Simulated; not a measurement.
Ionisation of the neptunium ion Np2+, [Rn] 5f5, to [Rn] 5f4 as the strength of local exchange is varied. Calculated with a radial shooting solver on a logarithmic mesh with Libxc functionals: Dirac Kohn-Sham, Slater X-alpha exchange (alpha = 2/3 is LDA exchange), no correlation, spin-unpolarised, spherical densities, finite nucleus; open shells fill j = l - 1/2 first; Fermi nuclear charge, rms radius 5.7436 fm.

alpha  E(Np2+) (hartree)  exchange (hartree)  IE (eV)  -e of the level emptied (eV)  <r> of it (bohr)
0.56         -28761.1855           -388.3992   17.315                11.478 (5f5/2)             1.524
0.576        -28772.2848           -399.6572   17.608                11.723 (5f5/2)             1.514
0.667        -28835.4973           -463.8549   19.342                13.194 (5f5/2)             1.462
0.784        -28916.9820           -546.8132   21.727                15.272 (5f5/2)             1.405
0.891        -28991.7100           -623.0919   24.050                17.340 (5f5/2)             1.360
0.918        -29010.5979           -642.4017   24.657                17.886 (5f5/2)             1.350
0.942        -29027.3976           -659.5869   25.203                18.378 (5f5/2)             1.341

NIST Atomic Spectra Database: 19.7 +/- 0.4 eV (semi-empirical). The Delta-SCF value meets it near alpha = 0.68. Spin polarisation and multiplet splitting are left out, so open shells lie too high by an amount that depends on their filling.

Beside tabulated values, note that spin-unpolarised runs miss the spin-polarisation part of the exchange energy of open shells.

Time and hardware: 14 timed runs behind this took 0.37 to 0.43 s of wall time each (median 0.4 s), on one thread (processor not recorded).
